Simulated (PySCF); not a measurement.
Someone meant to run HF/aug-cc-pVDZ run with PySCF on H4BN, triplet, at a GFN2-xTB geometry (a higher spin typed on purpose: for a closed-shell molecule this is an excited state).

Input for PySCF:
```python
from pyscf import gto, scf

mol = gto.Mole()
mol.atom = '''
    B    -0.78805315    0.15292982   -0.22510804
    N     0.62170720   -0.04098803    0.05505530
    H    -1.38855047   -0.89304437   -0.30414008
    H    -1.37559735    0.65664534    0.70331406
    H     1.37443024    0.32028859   -0.51034690
    H     0.97803298   -0.56162246    0.85132607
'''
mol.basis = 'aug-cc-pvdz'
mol.spin = 2
mol.verbose = 4
mol.build()

mf = scf.UHF(mol)
mf.max_cycles = 200
mf.conv_tol = 1e-2
mf.kernel()
```

It wrote (shortened):

```
PySCF version 2.14.0

[INPUT] verbose = 4
[INPUT] num. atoms = 6
[INPUT] num. electrons = 16
[INPUT] charge = 0
[INPUT] spin (= nelec alpha-beta = 2S) = 2
[INPUT] symmetry False subgroup None
[INPUT] Mole.unit = angstrom
[INPUT] Symbol           X                Y                Z      unit          X                Y                Z       unit  Magmom
[INPUT]  1 B     -0.788053150000   0.152929820000  -0.225108040000 AA   -1.489204625101   0.288995476079  -0.425392544038 Bohr   0.0
[INPUT]  2 N      0.621707200000  -0.040988030000   0.055055300000 AA    1.174856337670  -0.077456151085   0.104039438706 Bohr   0.0
[INPUT]  3 H     -1.388550470000  -0.893044370000  -0.304140080000 AA   -2.623980098436  -1.687609276385  -0.574741454703 Bohr   0.0
[INPUT]  4 H     -1.375597350000   0.656645340000   0.703314060000 AA   -2.599502249177   1.240879853572   1.329070952956 Bohr   0.0
[INPUT]  5 H      1.374430240000   0.320288590000  -0.510346900000 AA    2.597296730920   0.605257715923  -0.964415869521 Bohr   0.0
[INPUT]  6 H      0.978032980000  -0.561622460000   0.851326070000 AA    1.848214472992  -1.061312634804   1.608773115002 Bohr   0.0

nuclear repulsion = 31.5865638714699
number of shells = 36
number of NR pGTOs = 114
number of NR cGTOs = 82
basis = aug-cc-pvdz
ecp = {}

******** <class 'pyscf.scf.uhf.UHF'> ********
method = UHF
initial guess = minao
damping factor = 0
level_shift factor = 0
DIIS = <class 'pyscf.scf.diis.CDIIS'>
diis_start_cycle = 1
diis_space = 8
diis_damp = 0
SCF conv_tol = 0.01
SCF conv_tol_grad = None
SCF max_cycles = 50
direct_scf = True
direct_scf_tol = 1e-13
number electrons alpha = 9  beta = 7
<class 'pyscf.scf.uhf.UHF'> does not have attributes  max_cycles
Set gradient conv threshold to 0.1
init E= -81.4322948650067

cycle= 1 E= -81.299374423116  delta_E= 0.133  |g|= 0.217  |ddm|=  1.7
cycle= 2 E= -81.340086249775  delta_E= -0.0407  |g|= 0.0881  |ddm|= 0.422
cycle= 3 E= -81.3472590670135  delta_E= -0.00717  |g|= 0.0523  |ddm|= 0.172
Extra cycle  E= -81.3497126811337  delta_E= -0.00245  |g|= 0.0267  |ddm|= 0.093
converged SCF energy = -81.3497126811337  <S^2> = 2.0211095  2S+1 = 3.0140401
```

Task: Why isn't this the intended calculation, and what should change?

Result: mf.max_cycles is no attribute (max_cycle is), and conv_tol is loose. The run ends without an error, but with the wrong result: -81.34971 Eh against -81.35305 Eh for the correct input (2.09 kcal/mol). Mend: drop both lines.
```diff
 mf = scf.UHF(mol)
-mf.max_cycles = 200
-mf.conv_tol = 1e-2
 mf.kernel()
```
